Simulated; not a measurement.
Coherent X-ray form factor from a spherical all-electron density. Method: Dirac Kohn-Sham, PBE, spin-unpolarised, spherical densities, point nucleus; computed with a radial shooting solver on a logarithmic mesh with Libxc functionals.

sin(theta)/lambda (1/angstrom)  f0 (electrons)
0.05                                    85.143
0.1                                     82.743
0.15                                    79.245
0.2                                     75.187
0.25                                    71.030
0.3                                     67.065
0.4                                     60.101
0.5                                     54.261
0.6                                     49.188
0.8                                     40.800
1                                       34.407
1.25                                    28.270
1.5                                     23.461
2                                       17.171

The species is in the configuration that NIST lists as its ground one. Which atom or ion scatters so?

Answer. The thorium ion Th4+, [Rn]. Extrapolating in s^2 from the first two rows gives f0(0) = 85.9, near the electron count 86; among species with that count, the fall with angle is slower the higher Z, and the table is that of Z = 90; from so few rows the species is fixed only to a neighbour or two.

Time and hardware: the calculation behind this took 0.19 s of wall time on one thread (processor not recorded).
